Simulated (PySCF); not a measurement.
potassium atom (K), doublet.

Here is a job for PySCF.
```python
from pyscf import gto, scf, dft

mol = gto.Mole()
mol.atom = '''
    K     0.00000000    0.00000000    0.00000000
'''
mol.basis = '6-31g**'
mol.spin = 1
mol.verbose = 3
mol.build()

mf = dft.UKS(mol)
mf.xc = 'wb97x'
mf.kernel()
```

Question: Estimate the total energy that PySCF with WB97X/6-31G** returns for this input.

Answer: -599.8659 Eh

Question: Give the number of basis functions at the level WB97X/6-31G**.

Answer: 22

Question: Estimate the HOMO energy that WB97X/6-31G** returns for this input.

Answer: -4.06 eV

Question: What <S^2> does WB97X/6-31G** give?

Answer: 0.750

These values belong to the state on which the SCF converged, which isn't shown to be the lowest.
